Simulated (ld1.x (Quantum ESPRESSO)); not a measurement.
**PBEsol RRKJ dataset for hydrogen, scalar-relativistic all-electron reference.**

* Element: hydrogen
* Generator: ld1.x (Quantum ESPRESSO) 7.5
* Type: norm-conserving RRKJ (Kleinman–Bylander form)
* Functional: PBEsol
* Relativity: scalar-relativistic
* Frozen core: none
* Valence charge: 1
* Reference configuration: 1s1
* Partial waves: 2p channel at -0.15 Ry: rc 1.25 bohr; 1s (bound): rc 1.50 bohr
* Local potential: the s channel
* Core correction: none

**Question.** Does the generator finish with these settings?

**Answer.** Yes, a potential is produced and its reference levels are reproduced.

**Question.** Estimate the cutoffs (Ry, on a coarse ladder) from which the occupation-weighted sum of valence levels, in a spherical-Bessel basis at the reference potential, stays within 10 and 1 mRy of its value at 400 Ry.

**Answer.** 18 Ry and 30 Ry.

**Question.** What does a ghost test show?

**Answer.** No extra level below or beside the all-electron valence levels (p, s, d, f tested).

The run behind this took 1.5 s of wall time on one thread (processor not recorded).
